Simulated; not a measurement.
Born–Oppenheimer molecular dynamics of F₄GeH₃N (9 atoms, charge 0, multiplicity 1). It starts at the highest image of a converged band, a first-order saddle point between two minima.

Theory: RKS PBE/def2-SVP.

```json
{
  "ensemble": "NVE (velocity Verlet)",
  "time step": "0.5 fs",
  "steps asked": "200",
  "starting velocities drawn for": "300 K",
  "seed": "6893"
}
```

First frame:

```xyz
9
Properties=species:S:1:pos:R:3
Ge -0.672 -0.424 -0.169
F 1.035 -1.278 0.779
F -0.404 -1.597 -1.415
F -1.532 -0.879 1.264
F -1.904 0.549 -0.948
H 1.295 -0.203 0.601
N 0.717 0.888 0.064
H 0.417 1.674 0.657
H 1.047 1.270 -0.834
```

Q: What does the run give?

A: The run went to its last step.

```
steps done                                               : 200
time covered                                             : 100 fs
mean temperature over the second half                    : 229 K
spread of the potential energy over the second half      : 2.5 meV per atom
mean potential energy of the second half above the start : 7.2 meV per atom
```

The conserved energy stayed within 0.21 meV per atom of its start (net change 0.059 meV per atom), so the integration is sound. A run of 0.1 ps of so small a system gives no equilibrium averages. The orbitals stay closed-shell, which can raise the energy where a bond breaks towards radicals; this wasn't checked here.

Q: What happens to the structure?

A: Between its relaxed ends the band would form F2–H6 and break Ge1–F2, H6–N7. These pairs go: F2–H6 1.12 → 0.96 Å, Ge1–F2 2.13 → 2.99 Å, H6–N7 1.35 → 1.74 Å. In the last frame they stand as after the step (other bonds may differ from the relaxed reactants and products). It ends as F3GeH2N + FH. Pairs count as bonded within 1.25 times the sum of covalent radii (0.12 Å more for H–H). The details hang on the random start.

Q: How do temperature and energy run in time?

A: 
| time (fs) | T (K) | potential energy less start (eV) | conserved less start (meV/atom) |
| --- | --- | --- | --- |
| 0.0 | 300 | 0.000 | 0.00 |
| 5.0 | 228 | 0.065 | 0.03 |
| 10.0 | 194 | 0.096 | 0.04 |
| 15.0 | 221 | 0.072 | 0.02 |
| 20.0 | 241 | 0.055 | 0.09 |
| 25.0 | 242 | 0.053 | 0.06 |
| 30.0 | 203 | 0.088 | 0.08 |
| 35.0 | 219 | 0.074 | 0.05 |
| 40.0 | 247 | 0.049 | 0.11 |
| 45.0 | 273 | 0.025 | 0.07 |
| 50.0 | 204 | 0.088 | 0.14 |
| 55.0 | 197 | 0.095 | 0.12 |
| 60.0 | 195 | 0.097 | 0.14 |
| 65.0 | 242 | 0.054 | 0.12 |
| 70.0 | 230 | 0.064 | 0.11 |
| 75.0 | 227 | 0.067 | 0.08 |
| 80.0 | 212 | 0.081 | 0.08 |
| 85.0 | 254 | 0.042 | 0.03 |
| 90.0 | 282 | 0.017 | 0.05 |
| 95.0 | 258 | 0.039 | 0.03 |
| 100.0 | 216 | 0.077 | 0.06 |

Time of the run: 7.8 min on 2 threads of Intel(R) Xeon(R) Platinum 8175M CPU @ 2.50GHz (Skylake/Cascade Lake), with other jobs on the host, peak memory 0.19 GiB.
